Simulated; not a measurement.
Reaction (formal exchange of groups at the Si–Cl bond): `NBO[SiH2]Cl` + `FC(F)Cl` → `NBO[SiH2]F` + `FC(Cl)Cl`

Program: an electronic-structure code. Geometries: PBE0-D4/def2-TZVP. ΔE: electronic, gas phase. CCSD(T)/CBS adds triple-zeta CCSD(T) − MP2 to the extrapolated MP2 energy (def2 sets, frozen cores). Functionals use def2-TZVPP. B3LYP here is the variant with VWN-RPA as its local correlation; programs differ in this. One conformer a species, not always the lowest.

| level | ΔE (kcal/mol) | difference from CCSD(T)/CBS |
| --- | --- | --- |
| PBE-D4 | -4.5 | 2.6 |
| r2SCAN-D4 | -4.6 | 2.5 |
| PBE0-D4 | -3.9 | 3.2 |
| B3LYP-D4 | -5.8 | 1.3 |
| ωB97M-V | -5.0 | 2.1 |
| PBE | -4.6 | 2.5 |
| r2SCAN | -4.7 | 2.4 |
| PBE0 | -4.0 | 3.1 |
| B3LYP | -5.9 | 1.2 |
| SCS-MP2/def2-TZVPP | -7.1 | 0.0 |
| CCSD/def2-TZVPP | -5.8 | 1.3 |
| HF/def2-QZVPP | -4.2 | 2.9 |
| MP2/def2-QZVPP | -7.9 | -0.8 |
| SCS-MP2/def2-QZVPP | -7.9 | -0.8 |
| HF/CBS(def2) | -4.3 | 2.8 |
| CCSD/CBS(def2) | -7.0 | 0.1 |
| CCSD(T)/CBS | -7.1 | 0 |

Largest T1 diagnostic among the species: 0.012.

In def2-TZVPP, CCSD(T) changes the Hartree–Fock value by −2.3 kcal/mol (the triples alone add −0.2 kcal/mol) and MP2 changes it by −3.4 kcal/mol.

CCSD(T)/CBS has its own doubt, a few kJ/mol and more with outer-core shells, so smaller differences from it don't rank the levels.

Wall-clock times of runs on species here (5 to 10 atoms): PBE-D4/def2-TZVPP single point (4 runs), 1.4 to 2.5 s each; r2SCAN-D4/def2-TZVPP single point (4 runs), 2.9 to 5 s each; MP2/def2-QZVPP single point (4 runs), 8.5 to 19 s each; CCSD(T)/def2-TZVPP single point (4 runs), 12 s to 2.3 min each. They ran on 2 to 4 threads of Arm Neoverse V1 (where recorded). Some hosts were shared, so the times are rough. The program was a development build.
